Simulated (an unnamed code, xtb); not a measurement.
One start relaxed at several levels (xtb for GFN2-xTB, else the unnamed code in def2-TZVP; correlated levels with the program's default frozen cores; the unnamed code runs restricted): H2OSi3, drawn as O=[si]1[siH][siH]1.

```xyz
6

O      0.7707     1.6541    -2.0898
Si     0.7868    -0.8130     0.4788
Si    -1.1351     0.0656     0.4655
Si     0.3343     0.7174    -0.9064
H      1.7408    -1.7808     1.0406
H     -2.4975     0.1568     1.0113
```
Charge 0, spin multiplicity 1.

MP2 started from a stationary point reached with PBE0/def2-TZVP. Bonds are judged by distance (1.2 times the sum of covalent radii, 1.32 for bridging hydrogen, 1.5 where pieces are held stiffly; atoms across a flat four-ring of two O, N, S or halogen bridges, and doubly bridged s-block atoms, are not joined).

```tsv
level	first stationary point	lowering from it (kcal/mol)	final structure	point group	O–Si bonds (Å)	Si–Si bonds (Å)	Si–H bonds (Å)	lowest mode (cm⁻¹)	rough cost (core-s, shared machine)
GFN2-xTB	minimum	0.0	same bonds	C2v	1.524	2.267 to 2.325	1.536	132	-
PBE	minimum	0.0	same bonds	C2v	1.540	2.186 to 2.274	1.511	178	30
PBE0	minimum	0.0	same bonds	C2v	1.520	2.165 to 2.252	1.496	206	50
MP2	minimum	0.0	same bonds	C2v	[?]	[?]	[?]	[?]	100 (from a pre-relaxed start)
```

Question: Estimate the withheld MP2 entries.

Answer: 
- MP2, O–Si bonds (Å): 1.534
- MP2, Si–Si bonds (Å): 2.185 to 2.271
- MP2, Si–H bonds (Å): 1.488
- MP2, lowest mode (cm⁻¹): 202

GFN2-xTB: Another start of this set ends 9.29 kcal/mol lower at this level (O=[SiH][Si]#[SiH]; Cs).
PBE: Another start of this set ends 20.4 kcal/mol lower at this level (O1[Si]2=[SiH][Si@@H]12; C1).
PBE0: Another start of this set ends 21.8 kcal/mol lower at this level (O1[Si]2=[SiH][Si@@H]12; C1).
MP2: Another start of this set ends 18.9 kcal/mol lower at this level (O1[Si]2=[SiH][Si@@H]12; C1).
